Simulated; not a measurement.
Reactions of C6H12O2, SMILES `CCC(C)C(=O)OC`.

Calculated with an electronic-structure code (gas phase, PBE0-D4/def2-TZVP geometries, no zero-point term in ΔE). CCSD(T)/CBS adds triple-zeta CCSD(T) − MP2 to the extrapolated MP2 energy (def2 sets, frozen cores). This one scheme is used for every species. Triplets are unrestricted, without spin–orbit coupling. For Ge outer-core shells are correlated without core-valence functions, which leaves a few kJ/mol of doubt a bond. Scalar relativity is left out up to krypton. One conformer a species, not always the lowest.

Order these by ΔE at CCSD(T)/CBS, lowest first. (An estimate is asked.)
A. `CCC(C)C(=O)OC` → `CCCC(=O)OC` + `[CH2]` (triplet)
B. `CCC(C)C(=O)OC` + `[OH][GeH]([F])[F]` → `C[O][GeH]([F])[F]` + `CCCC(=O)OC`
C. `CCC(C)C(=O)OC` + `COC=O` → `COC(=O)C(C)C(=O)OC` + `CC`
D. `CCC(C)C(=O)OC` + H₂ → `CCCC(=O)OC` + CH₄
E. `CCC(C)C(=O)OC` + `CCO` → `CCOC(=O)C(C)CC` + CH₃OH
F. `CCC(C)C(=O)OC` + `[AlH2][NH][AlH2]` → `C[N]([AlH2])[AlH2]` + `CCC(C)C(=O)O`
G. `CCC(C)C(=O)OC` + HCl → `CCC(C)Cl` + `COC=O`

D (-14.8 kcal/mol), C (-3.5 kcal/mol), E (+0.4 kcal/mol), F (+4.2 kcal/mol), G (+9.2 kcal/mol), B (+14.9 kcal/mol), A (+105.5 kcal/mol).

Largest T1 diagnostic: 0.015, for `COC=O`.

Wall times of runs on species here: PBE0-D4/def2-TZVP vibrational analysis (13 runs), 0.15 s to 3.5 min each. They ran on 2 to 4 threads of various AMD EPYC, Arm Neoverse and Intel Xeon processors (where recorded). Some shared hosts; development build.
